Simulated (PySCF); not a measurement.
H$_{5}$B$_{3}$N$_{3}$, charge -1, triplet, geometry from GFN2-xTB of the parent state (a state made from the parent by changing its charge; the spin is typed, not shown lowest) (in this run its highest filled SCF level lies above zero, so its values depend strongly on the basis, on diffuse functions most of all); PBE/3-21G in PySCF.

The PySCF input:
```python
from pyscf import gto, scf, dft

mol = gto.Mole()
mol.atom = '''
    B    -0.90282042    1.08164098    0.28505070
    N    -1.49487242   -0.14062443    0.03058787
    B    -0.69616374   -1.23205932   -0.25233251
    N     0.76741479   -1.10795947   -0.28538343
    B     1.38682116    0.13045991   -0.02837694
    N     0.55835230    1.23267596    0.25825577
    H    -1.52290935    2.09006731    0.54150788
    H    -1.12727750   -2.33937354   -0.48728013
    H     1.33487180   -1.92061508   -0.49489597
    H     2.58747553    0.24340690   -0.05294456
    H     0.97239181    2.13766211    0.44768506
'''
mol.basis = '3-21g'
mol.charge = -1
mol.spin = 2
mol.verbose = 4
mol.build()

mf = dft.UKS(mol)
mf.xc = 'pbe'
mf.kernel()
mf.analyze()
```

### Question
What does PySCF print? Leave out banner, timings and long lists.

### Answer

```
PySCF version 2.14.0

[INPUT] verbose = 4
[INPUT] num. atoms = 11
[INPUT] num. electrons = 42
[INPUT] charge = -1
[INPUT] spin (= nelec alpha-beta = 2S) = 2
[INPUT] symmetry False subgroup None
[INPUT] Mole.unit = angstrom
[INPUT] Symbol           X                Y                Z      unit          X                Y                Z       unit  Magmom
[...]
nuclear repulsion = 188.810032769161
number of shells = 40
number of NR pGTOs = 105
number of NR cGTOs = 64
basis = 3-21g
ecp = {}

******** <class 'pyscf.dft.uks.UKS'> ********
method = UKS
initial guess = minao
damping factor = 0
level_shift factor = 0
DIIS = <class 'pyscf.scf.diis.CDIIS'>
diis_start_cycle = 1
diis_space = 8
diis_damp = 0
SCF conv_tol = 1e-09
SCF conv_tol_grad = None
SCF max_cycles = 50
direct_scf = True
direct_scf_tol = 1e-13
number electrons alpha = 22  beta = 20
XC library pyscf.dft.libxc version 7.1.2
    S. Lehtola, C. Steigemann, M. J. T. Oliveira, and M. A. L. Marques,  SoftwareX 7, 1–5 (2018)
XC functionals = pbe
    J. P. Perdew, K. Burke, and M. Ernzerhof,  Phys. Rev. Lett. 77, 3865 (1996)
    J. P. Perdew, K. Burke, and M. Ernzerhof,  Phys. Rev. Lett. 78, 1396 (1997)
    J. P. Perdew, K. Burke, and M. Ernzerhof,  Phys. Rev. Lett. 77, 3865 (1996)
    J. P. Perdew, K. Burke, and M. Ernzerhof,  Phys. Rev. Lett. 78, 1396 (1997)
radial grids:
    Treutler-Ahlrichs [JCP 102, 346 (1995); DOI:10.1063/1.469408] (M4) radial grids

becke partition: Becke, JCP 88, 2547 (1988); DOI:10.1063/1.454033
pruning grids: <function nwchem_prune>
grids dens level: 3
symmetrized grids: False
atomic radii adjust function: <function treutler_atomic_radii_adjust>
small_rho_cutoff = 0
Set gradient conv threshold to 3.16228e-05
tot grids = 132888
init E= -240.763576691889

cycle= 1 E= -240.111695839092  delta_E= 0.652  |g|= 0.42  |ddm|= 2.48

cycle= 2 E= -239.928966558732  delta_E= 0.183  |g|= 0.696  |ddm|= 2.03

cycle= 3 E= -240.204936558807  delta_E= -0.276  |g|= 0.153  |ddm|= 1.85

cycle= 4 E= -240.22045970102  delta_E= -0.0155  |g|= 0.0779  |ddm|= 0.232

cycle= 5 E= -240.222046373353  delta_E= -0.00159  |g|= 0.0525  |ddm|= 0.108

cycle= 6 E= -240.223450752401  delta_E= -0.0014  |g|= 0.00536  |ddm|= 0.0512

cycle= 7 E= -240.223469621843  delta_E= -1.89e-05  |g|= 0.00161  |ddm|= 0.0096

cycle= 8 E= -240.223468149683  delta_E= 1.47e-06  |g|= 0.00192  |ddm|= 0.0132

cycle= 9 E= -240.223469728251  delta_E= -1.58e-06  |g|= 0.00138  |ddm|= 0.0174

[...]
converged SCF energy = -240.223471472233  <S^2> = 2.0027636  2S+1 = 3.0018418
Total Energy =                        -240.223471472232575
[...]
spin_pop of  3 N 3pz       0.00202
spin_pop of  4 B 1s       -0.00000
spin_pop of  4 B 2s       -0.00389
spin_pop of  4 B 3s        0.00000
spin_pop of  4 B 2px       0.00149
spin_pop of  4 B 2py      -0.00514
spin_pop of  4 B 2pz      -0.02079
spin_pop of  4 B 3px       0.00010
spin_pop of  4 B 3py      -0.00005
spin_pop of  4 B 3pz      -0.00002
spin_pop of  5 N 1s       -0.00000
spin_pop of  5 N 2s        0.01155
spin_pop of  5 N 3s        0.00009
spin_pop of  5 N 2px       0.05022
spin_pop of  5 N 2py       0.00720
spin_pop of  5 N 2pz       0.08313
spin_pop of  5 N 3px       0.00008
spin_pop of  5 N 3py       0.00014
spin_pop of  5 N 3pz       0.00202
spin_pop of  6 H 1s        0.03889
spin_pop of  6 H 2s        0.00024
spin_pop of  7 H 1s        0.03889
spin_pop of  7 H 2s        0.00024
spin_pop of  8 H 1s        0.00286
spin_pop of  8 H 2s        0.00003
spin_pop of  9 H 1s        0.01456
spin_pop of  9 H 2s       -0.00000
spin_pop of  10 H 1s        0.00286
spin_pop of  10 H 2s        0.00003
 ** Mulliken Spin Density (per atom)  **
spin density of  0 B =      0.44498
spin density of  1 N =      0.73091
spin density of  2 B =      0.44496
spin density of  3 N =      0.15444
spin density of  4 B =     -0.02831
spin density of  5 N =      0.15443
spin density of  6 H =      0.03913
spin density of  7 H =      0.03913
spin density of  8 H =      0.00288
spin density of  9 H =      0.01455
spin density of  10 H =      0.00288
 ** Mulliken pop alpha/beta on meta-lowdin orthogonal AOs **
 ** Mulliken pop       alpha | beta **
In total            22.00000 | 20.00000
 ** Mulliken atomic charges   ( Nelec_alpha | Nelec_beta ) **
charge of  0B =     -0.27602  (     2.86050      2.41552 )
charge of  1N =     -0.08727  (     3.90909      3.17818 )
charge of  2B =     -0.27602  (     2.86049      2.41553 )
charge of  3N =     -0.29442  (     3.72443      3.56999 )
charge of  4B =     -0.03302  (     2.50236      2.53066 )
charge of  5N =     -0.29442  (     3.72442      3.57000 )
charge of  6H =     -0.03290  (     0.53602      0.49688 )
charge of  7H =     -0.03290  (     0.53602      0.49689 )
charge of  8H =      0.18754  (     0.40767      0.40479 )
charge of  9H =     -0.04810  (     0.53133      0.51677 )
charge of  10H =      0.18754  (     0.40767      0.40479 )

WARN: System has nonzero charge -1; the dipole moment is origin-dependent.
Location of origin: [0. 0. 0.]

Dipole moment(X, Y, Z, Debye):  3.27217,  0.30782, -0.06695
```
